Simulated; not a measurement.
All-electron atom: Fr in [Rn] 7s1 (the NIST ground configuration). Calculated with a radial shooting solver on a logarithmic mesh with Libxc functionals: scalar-relativistic Kohn-Sham, r2SCAN, spin-unpolarised, spherical densities, finite nucleus; meta-GGA in the generalised Kohn-Sham scheme; Fermi nuclear charge, rms radius 5.6951 fm.

Unscreened Slater integrals over Kohn-Sham orbitals (eV).

| integral | value |
|---|---|
| F0(7s,7s) | 4.2643 |
| F0(7s,6p) | 5.3612 |
| G1(7s,6p) | 0.42943 |
| F0(7s,6s) | 5.4593 |
| G0(7s,6s) | 0.16433 |
| F0(7s,5d) | 5.6093 |
| G2(7s,5d) | 0.14152 |
| F0(6p,6p) | 10.900 |
| F2(6p,6p) | 5.9011 |
| F0(6p,6s) | 12.042 |
| G1(6p,6s) | 7.4426 |
| F0(6p,5d) | 13.461 |
| F2(6p,5d) | 4.2567 |
| G1(6p,5d) | 1.3780 |
| G3(6p,5d) | 1.2524 |
| F0(6s,6s) | 13.795 |
| F0(6s,5d) | 16.362 |
| G2(6s,5d) | 2.9677 |
| F0(5d,5d) | 23.693 |
| F2(5d,5d) | 12.521 |
| F4(5d,5d) | 8.4653 |

The calculation behind this took 0.16 s (wall time) on one thread (processor not recorded).
